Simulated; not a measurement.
Results of a calculation; reference values are marked as such.
Task: The mean radii <r> (bohr) of the occupied orbitals of an atom or ion are listed with their occupations. Level of theory: Dirac Kohn-Sham, LDA (Slater exchange, Perdew-Wang correlation), spin-unpolarised, spherical densities, point nucleus (a radial shooting solver on a logarithmic mesh with Libxc functionals).

orbital  occ.       <r>
1s1/2       2  0.009367
2s1/2       2   0.03851
2p1/2       2   0.02984
2p3/2       4   0.04371
3s1/2       2    0.1027
3p1/2       2   0.09509
3p3/2       4    0.1198
3d3/2       4    0.1020
3d5/2       6    0.1086
4s1/2       2    0.2207
4p1/2       2    0.2167
4p3/2       4    0.2618
4d3/2       4    0.2529
4d5/2       6    0.2645
4f5/2       6    0.2435
4f7/2       8    0.2490
5s1/2       2    0.4353
5p1/2       2    0.4428
5p3/2       4    0.5305
5d3/2       4    0.5585
5d5/2       6    0.5840
6s1/2       2    0.8799
6p1/2       2    0.9368
5f5/2       6    0.6669
5f7/2       8    0.6827
6p3/2       4     1.163
6d3/2       4     1.465
6d5/2       5     1.570
7s1/2       2     2.102
7p1/2       2     2.515
6f5/2       1     17.37

Name the element and its charge. Open shells, if any, fill j = l - 1/2 first.

Result: Z = 114, flerovium, charge 0: Fl in [Rn] 5f14 6d9 7s2 7p2 6f1. The 1s radius gives Z: for a bare nucleus <r> = (2 gamma + 1)/(2Z) with gamma = sqrt(1 - (Z/c)^2), 0.009254 bohr for Z = 114, and screening makes it slightly larger (0.009367 here). The occupations add up to 114, and the charge is Z minus that.

The calculation behind this needed 0.3 s (wall time) on one thread (processor not recorded).
